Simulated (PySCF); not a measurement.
C₆H₆O, SMILES C#CC1=C(C)CO1. Atoms are numbered in the order given.

```xyz
13

C     -0.3961     2.8509     0.0000
C     -0.0845     1.6726     0.0000
C      0.2578     0.3056     0.0000
C     -0.3737    -0.8999     0.0000
C     -1.7626    -1.4025     0.0000
C      1.0048    -1.5085     0.0000
O      1.5737    -0.1587     0.0000
H     -0.6673     3.8906     0.0000
H     -1.9758    -2.0260     0.8864
H     -1.9758    -2.0260    -0.8864
H     -2.4730    -0.5625     0.0000
H      1.3141    -2.0578     0.9055
H      1.3141    -2.0578    -0.9055
```
Charge 0, spin multiplicity 1.

The structure is a stationary point at r2SCAN-D4/def2-SVP. The structure was generated by enumeration, and PubChem lists no compound with its InChIKey, so it may never have been made.

Level of theory: PBE/def2-TZVP (PySCF).

| Quantity | Value |
|---|---|
| total energy | -307.07457 hartree |
| point group | Cs |
| highest occupied level | -5.13 eV |
| lowest empty level | -1.67 eV |
| orbital gap | 3.45 eV |
| dipole moment | 1.89 D |
| quadrupole, principal values (traceless, Buckingham form, about the centre of nuclear charge) | -6.76, -4.95, 11.71 D·Å |
| mean static polarisability | 78.6 bohr³ (11.65 Å³) |
| polarisability, principal values | 48.5, 68.2, 119.1 bohr³ |
